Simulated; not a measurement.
Reactions of AlH5O2Si (`O[SiH](O)[AlH2]`).

Isolated molecules relaxed with PBE0-D4/def2-TZVP; ΔE leaves out vibrations. CCSD(T)/CBS is the MP2 limit (def2-TZVPP, def2-QZVPP) plus CCSD(T) − MP2 in def2-TZVPP, frozen cores. This one scheme is used for every species. Double bonds are as drawn, so ΔE can hold a change between cis and trans. Functionals use def2-TZVPP. For Ge outer-core shells are correlated without core-valence functions, which leaves a few kJ/mol of doubt a bond. Scalar relativity is left out up to krypton. One conformer a species, not always the lowest. Close contacts that the SMILES don't draw, and that count in the energies: S···Al 2.49 Å in `O[SiH]([AlH2])S`.

```json
{"reaction": "`O[SiH](O)[AlH2]` + `FCc1ccccc1` → `O[SiH]([AlH2])CF` + `Oc1ccccc1`", "CCSD(T)/CBS(def2) (eV)": "1.64"}
{"reaction": "`O[SiH](O)[AlH2]` + `C/C=C(\\N)F` → `O[SiH](F)[AlH2]` + `C/C=C(\\N)O`", "CCSD(T)/CBS(def2) (eV)": "?"}
{"reaction": "`O[SiH](O)[AlH2]` + H₂ → `O[SiH2]O` + `[AlH3]`", "CCSD(T)/CBS(def2) (eV)": "?"}
{"reaction": "`O[SiH](O)[AlH2]` + `CN[SiH2]F` → `CN([SiH2]F)[SiH](O)O` + `[AlH3]`", "CCSD(T)/CBS(def2) (eV)": "-1.02"}
{"reaction": "`O[SiH](O)[AlH2]` + `Cl[SiH2][NH][GeH3]` → `O[SiH](O)N[SiH2]Cl` + `[AlH2][GeH3]`", "CCSD(T)/CBS(def2) (eV)": "-1.31"}
{"reaction": "`O[SiH](O)[AlH2]` → `[OH][Al]([OH])[SiH3]`", "CCSD(T)/CBS(def2) (eV)": "?"}
{"reaction": "`O[SiH](O)[AlH2]` + H₂S → `O[SiH]([AlH2])S` + H₂O", "CCSD(T)/CBS(def2) (eV)": "0.14"}
{"reaction": "`O[SiH](O)[AlH2]` + `C[SiH3]` → `C[SiH2][SiH](O)O` + `[AlH3]`", "CCSD(T)/CBS(def2) (eV)": "-0.07"}
{"reaction": "`O[SiH](O)[AlH2]` + `N[SiH2]CCl` → `O[SiH2][AlH2]` + `N[SiH](O)CCl`", "CCSD(T)/CBS(def2) (eV)": "-0.19"}
{"reaction": "`O[SiH](O)[AlH2]` → `O[SiH2][O][AlH2]`", "CCSD(T)/CBS(def2) (eV)": "-1.97"}
```

Q: Fill in the missing values. (An estimate is asked.)

A: The calculation gave: `O[SiH](O)[AlH2]` + `C/C=C(\N)F` → `O[SiH](F)[AlH2]` + `C/C=C(\N)O`: -0.65 eV; `O[SiH](O)[AlH2]` + H₂ → `O[SiH2]O` + `[AlH3]`: -0.44 eV; `O[SiH](O)[AlH2]` → `[OH][Al]([OH])[SiH3]`: -1.26 eV.

Largest T1 diagnostic: 0.013, for `[OH][Al]([OH])[SiH3]`.

Wall-clock times of runs on species here (2 to 15 atoms): PBE0-D4/def2-TZVPP single point (25 runs), 0.05 to 15 s each on 2 to 4 threads, plus one NVIDIA H100 GPU for 4 of the runs; PBE0-D4/def2-TZVP vibrational analysis (19 runs), 0.15 s to 10 min each on 2 to 4 threads, plus one NVIDIA H100 GPU for one of the runs. They ran on various AMD EPYC, Arm Neoverse and Intel Xeon processors (where recorded). Some hosts and some GPUs were shared, so the times are rough. The program was a development build.
